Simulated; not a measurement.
Reactions of C$_{2}$H$_{2}$ClFSi (`C#C[SiH](F)Cl`).

Computed with an electronic-structure code on PBE0-D4/def2-TZVP structures; ΔE is electronic, products minus reactants. CBS: MP2 limit from def2 TZ/QZ plus the TZ coupled-cluster correction, frozen cores. This one scheme is used for every species. DFT in def2-TZVPP. B3LYP here is the variant with VWN-RPA as its local correlation; programs differ in this. For Ge, Se outer-core shells are correlated without core-valence functions, which leaves a few kJ/mol of doubt a bond. Scalar relativity is left out up to krypton. One conformer a species, not always the lowest.

```csv
reaction,PBE0-D4 (eV),ωB97M-V (eV),B3LYP-D4 (eV),CCSD/CBS(def2) (eV)
`C#C[SiH](F)Cl` + H₂ → `F[SiH2]Cl` + `C#C`,0.22,0.20,0.22,0.17
`C#C[SiH](F)Cl` + `[NH2][GeH3]` → `F[SiH](Cl)[NH][GeH3]` + `C#C`,-0.47,-0.53,-0.50,-0.54
`C#C[SiH](F)Cl` + `C[S][GeH2][Cl]` → `F[SiH](Cl)[GeH2][Cl]` + `C#CSC`,1.06,1.21,1.12,1.26
`C#C[SiH](F)Cl` + `C[Si](C)(S)S` → `C#C[SiH](C)Cl` + `C[Si](F)(S)S`,-0.11,-0.11,-0.10,-0.08
`C#C[SiH](F)Cl` + `[SH][GeH3]` → `F[SiH](Cl)[S][GeH3]` + `C#C`,-0.37,-0.36,-0.32,-0.33
`C#C[SiH](F)Cl` + `CN[SiH2]F` → `C#CN(C)[SiH2]F` + `F[SiH2]Cl`,0.80,0.89,0.82,0.95
`C#C[SiH](F)Cl` + `BC` → `BCC#C` + `F[SiH2]Cl`,0.60,0.65,0.64,0.65
`C#C[SiH](F)Cl` + `CC([SiH3])=S` → `CC(=S)[SiH](F)Cl` + `C#C[SiH3]`,-0.11,-0.11,-0.11,-0.09
`C#C[SiH](F)Cl` + `O=C(F)c1ccccc1` → `C#C[Si](F)(F)Cl` + `O=Cc1ccccc1`,-1.41,-1.46,-1.49,-1.61
`C#C[SiH](F)Cl` + `C[Se][Al]([F])[Cl]` → `C#C[SiH](F)F` + `C[Se][Al]([Cl])[Cl]`,-0.30,-0.30,-0.30,-0.33
```

Problem. Give the CCSD(T)/CBS values in the same order. (An estimate is asked.)

Solution. The calculation gave: 0.22, -0.52, 1.25, -0.08, -0.36, 0.95, 0.67, -0.09, -1.59, -0.32 eV.

Largest T1 diagnostic: 0.016, for `CC([SiH3])=S`.

Wall times of runs on species here (2 to 14 atoms): PBE0-D4/def2-TZVPP single point (27 runs), 0.05 to 17 s each on 2 to 4 threads, plus one NVIDIA H100 GPU for 2 of the runs; PBE0-D4/def2-TZVP vibrational analysis (23 runs), 0.15 s to 8 min each on 2 to 4 threads, plus one NVIDIA H100 GPU for one of the runs. They ran on various AMD EPYC, Arm Neoverse and Intel Xeon processors (where recorded). Some hosts and some GPUs were shared, and the program was a development build.
